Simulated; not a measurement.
Input:

Input:
```yaml
crystal:
  periodic: [false, false, false]
  atoms:
    - {symbol: Cs, position_ang: [-0.89638740, -0.77431713, -0.83375523]}
    - {symbol: Cl, position_ang: [0.86889094, 0.76025493, 0.83701009]}
basis:
  gaussian:
    orbitals: def2-TZVP
hamiltonian:
  xc: b3lyp
  dispersion: d3bj
magnetization: {spin_polarized: true, initial_magnetization: 2}
relax: {f_tol: 0.002, max_steps: 150}
```

Question: What final total energy does it print?

Answer: -480.31923 Eh (B3LYP-D3(BJ)/def2-TZVP), for the relaxed triplet of the CsCl molecule (⟨S²⟩ = 2.003). This is an excited state; the ground state is a closed-shell singlet. The basis has 66 functions.
